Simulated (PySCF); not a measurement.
## A computed series M(CN)2

Computed with PySCF 2.14.0, PBE0, def2-SVP on the ligands, density fitting, scalar-relativistic core potentials, no spin-orbit coupling, vacuum. Each member is relaxed from one template within its symmetry. Distances are means of the shortest metal–ligand contacts, charges and spins Mulliken's; removal energies are rigid, with the ligand's formal charge and no counterpoise, so too large; for an anion taken off a cation in vacuum most of it is the attraction of opposite charges, and multiply charged cations can part far more cheaply with an electron moved from ligand to metal. lcecp potentials hold a fixed number of 4f electrons in the core, out of states, spins and gaps.

```tsv
metal	basis on the metal	point group	M–CN (Å)	charge on M (e)	dipole (D)	removal of one CN (eV)	strongest infrared band, degenerate modes summed (cm⁻¹)	unstable modes (below −25 cm⁻¹)
Ce	lcecp-0-SVP with ECP48	C2v	2.598	1.08	8.19	6.92	308	0
Sm	lcecp-0-SVP with ECP52	C2v	2.537	1.03	7.61	7.12	311	0
Gd	lcecp-0-SVP with ECP54	C2v	2.515	1.03	6.93	7.21	314	0
Tm	lcecp-0-SVP with ECP59	C2v	2.476	1.00	3.96	7.44	311	0
Ra	CRENBL with ECP78	C2v	2.732	1.34	10.25	6.61	278	0
```

Task: What does the calculation give for Hg, def2-SVP with ECP60?

Result: point group: D∞h, M–CN (Å): 2.017, charge on M (e): 0.70, dipole (D): 0.00, removal of one CN (eV): 10.49, strongest infrared band, degenerate modes summed (cm⁻¹): 465, unstable modes (below −25 cm⁻¹): 0.
```xyz
5

Hg    0.0000    0.0000    0.6427
C     2.0165    0.0000    0.6424
N     3.1767    0.0000    0.6412
C    -2.0165    0.0000    0.6424
N    -3.1767    0.0000    0.6412
```

From Ce to Tm the M–CN distance shrinks by 0.12 Å, the lanthanide contraction, and the energy to remove one CN rises by 0.51 eV.

One start shape was tried for each, so a minimum needn't be the lowest isomer. Oxidation states forced by the potential, rare, strongly oxidising or of another configuration in reality: Ce(CN)2, Gd(CN)2.

Cost: 24 timed runs behind this (inputs of 5 atoms) took 0.4 to 52 s of wall time each (median 13 s), on 2 threads of various Arm Neoverse and Intel Xeon processors. The hosts were shared, so the times are rough.
